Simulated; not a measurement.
**Worked example: the barrier**

An elementary step of CH$_{5}$AlF$_{2}$O, singlet (AlHF₂ ([F][AlH][F]) + CH₄O ([CH3][OH]) → CH₃AlF₂O ([CH3][O][Al]([F])[F]) + H₂; bonds formed: H2–H5; dative contacts that become bonds: Al1–O6; bonds broken: Al1–H2, H5–O6). “Start” is the structure reached by relaxing down from the saddle towards the reactants; PBE0-D4/def2-TZVP structures. The saddle:

Al1  (-1.436, 0.203, -0.202)
H2  (-1.410, -1.302, 0.690)
F3  (-1.395, -0.059, -1.825)
F4  (-2.514, 1.270, 0.421)
H5  (-0.456, -0.887, 0.796)
O6  (0.193, 0.157, 0.555)
C7  (1.498, 0.149, -0.004)
H8  (1.766, 1.166, -0.293)
H9  (2.205, -0.201, 0.749)
H10  (1.548, -0.495, -0.886)
(Å)

Program: an electronic-structure code. Basis: def2-TZVPP and def2-QZVPP. Cores are frozen in the correlated methods.

Energies in eV:

| quantity | saddle | start |
| --- | --- | --- |
| Hartree–Fock, triple zeta (X = 3) | -15149.01305 | -15150.47799 |
| Hartree–Fock, quadruple zeta (X = 4) | -15149.66622 | -15151.12001 |
| MP2 correlation, X = 3 | -28.04097 | -27.51076 |
| MP2 correlation, X = 4 | -30.42280 | -29.89793 |
| CCSD(T) correlation, X = 3 | -29.47587 | -29.02850 |

(1) Work out the barrier at the basis limit: extrapolate Hartree–Fock as E(X) = E∞ + A exp(−7.88 √X) and the MP2 correlation as E(X) = E∞ + B X^−2.97 (the exponents that Neese and Valeev fitted for def2-TZVPP and QZVPP), then add CCSD(T) − MP2 in triple zeta.

T1 diagnostic: at most 0.013.

Answers

(1) Each step is linear, so take the differences first (saddle − start): Hartree–Fock 1.46494 (X = 3) and 1.45379 (X = 4); MP2 correlation -0.53021 and -0.52487; CCSD(T) correlation -0.44737.
Two points give E∞ = E(4) + w [E(4) − E(3)], with w = 1/(exp(7.88 (2 − √3)) − 1) = 0.1377 for Hartree–Fock and w = 1/((4/3)^2.97 − 1) = 0.7407 for the correlation.
Hartree–Fock: 1.45379 + 0.1377 × (-0.01115) = 1.4523 eV.
MP2 correlation: -0.52487 + 0.7407 × 0.00534 = -0.5209 eV.
CCSD(T) − MP2: -0.44737 − (-0.53021) = 0.0828 eV.
Sum: 1.4523 + (-0.5209) + 0.0828 = 1.0142 eV, or 23.39 kcal/mol. Plain CCSD(T) in triple zeta gives 1.0176 eV, so the larger basis shifts the result by -0.0034 eV.

The step is the kind of ligand exchange by which a precursor binds to a hydroxyl group, or is hydrolysed, in atomic layer deposition of oxides.

Labels in which every atom is bracketed show which atoms are joined, not bond orders.

For scale, one of the runs: CCSD(T)/def2-TZVPP, 236 basis functions, launched by `dft run in.yaml --threads 4 --pin off --events-out ev --progress --plain --max-ram 9574MiB`. The run took 3.5 min on 4 CPU threads of an Arm Neoverse N1 (shared host), with 4.6 GiB of host memory at its peak.
